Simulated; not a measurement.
Ra(HCS2)2 in a box, plane waves

DFT PBE, scalar-relativistic, plane waves, PAW, molecule in a box. The geometry was relaxed with Gaussian bases (B3LYP; Ra CRENBL with ECP78, S def2-SVP, C def2-SVP, H def2-SVP).

```yaml
crystal:
  lattice:
    - [11.19, 0.0, 0.0]
    - [0.0, 11.19, 0.0]
    - [0.0, 0.0, 18.16]
  atoms:
    - { symbol: Ra, position: [0.50005004, 0.50005004, 0.49990804] }
    - { symbol: S, position: [0.59795442, 0.59795442, 0.65332048] }
    - { symbol: S, position: [0.40214477, 0.40214477, 0.65332048] }
    - { symbol: C, position: [0.50005004, 0.50005004, 0.69134141] }
    - { symbol: H, position: [0.50005004, 0.50005004, 0.75201817] }
    - { symbol: S, position: [0.59795442, 0.40214477, 0.34649504] }
    - { symbol: S, position: [0.40214477, 0.59795442, 0.34649504] }
    - { symbol: C, position: [0.50005004, 0.50005004, 0.30847412] }
    - { symbol: H, position: [0.50005004, 0.50005004, 0.24779736] }
basis:
  ecutwfc: 600
  ecutrho_ratio: 5
kpoints:
  mp_grid: { grid: [1, 1, 1] }
hamiltonian:
  xc: pbe
scf:
  occupations: { method: gaussian, width: 0.01 }
output:
  forces: true
  eigenvalues: true
  populations: true
```

Command:
```sh
dft run input.yaml --threads 4 --pin off --max-ram 8192MiB --backend cpu --events-out ev --progress --plain --runs-dir out
```
It took 7.3 s on 4 threads of Arm Neoverse V2 (shared host), peak memory 4.9 GiB.

**Question.** How does the SCF go?

**Answer.** 
```
SCF iter   1: F=—  HF=-19505.063767 eV  |F-HF|=—  |Δ(HF+E_count)|=         —  Δρ=1.78e-2
preconditioner: auto → Resta (q_TF=auto, 1.463 Å⁻¹)  ε∞=1.2  [insulator: Δε(μ)=2.476 eV  Ē_g=9.437 eV  σ=0.010 eV  W_gap=1.00  n_s
SCF iter   2: F=—  HF=-19502.470789 eV  |F-HF|=—  |Δ(HF+E_count)|=    2.59e0  Δρ=1.10e-2
SCF iter   3: F=—  HF=-19501.710694 eV  |F-HF|=—  |Δ(HF+E_count)|=   7.60e-1  Δρ=4.82e-3
SCF iter   4: F=—  HF=-19501.598864 eV  |F-HF|=—  |Δ(HF+E_count)|=   1.12e-1  Δρ=1.70e-3
SCF iter   5: F=—  HF=-19501.591260 eV  |F-HF|=—  |Δ(HF+E_count)|=   7.60e-3  Δρ=3.34e-4
SCF iter   6: F=—  HF=-19501.591465 eV  |F-HF|=—  |Δ(HF+E_count)|=   2.05e-4  Δρ=7.09e-5
SCF iter   7: F=—  HF=-19501.591482 eV  |F-HF|=—  |Δ(HF+E_count)|=   1.66e-5  Δρ=1.97e-5
SCF iter   8: F=—  HF=-19501.591576 eV  |F-HF|=—  |Δ(HF+E_count)|=   9.37e-5  Δρ=6.25e-6
SCF iter   9: F=-19501.591576 eV  HF=-19501.591576 eV  |F-HF|=4.17e-9  |Δ(HF+E_count)|=   6.33e-8  Δρ=1.55e-6
```

**Question.** Which levels lie next to the highest filled one (eV, counted from it)?

**Answer.** Filled: -3.93, -3.93, -2.92, -2.92, -0.72, -0.51, -0.47, -0.37, -0.37, 0.00. Empty: 2.52, 2.52, 3.36, 4.30, 4.46, 4.82, 5.13, 5.13.

**Question.** What forces are left at this geometry, relaxed with Gaussian bases (eV/Å)?

**Answer.** 
```
Ra   0.00  0.00  0.00
S   -0.12 -0.12 -0.05
S    0.12  0.12 -0.05
C    0.00  0.00 -0.02
H    0.00  0.00 -0.13
S   -0.12  0.12  0.05
S    0.12 -0.12  0.05
C    0.00  0.00  0.02
H    0.00  0.00  0.13
```

The highest of the empty levels listed lie near the vacuum level and may be states of the box.

The forces come from the other functional as well as from the basis.

A frequency check found unstable modes (2, the lowest at -4 cm⁻¹), so the relaxed geometry is a saddle point, or these are noise.
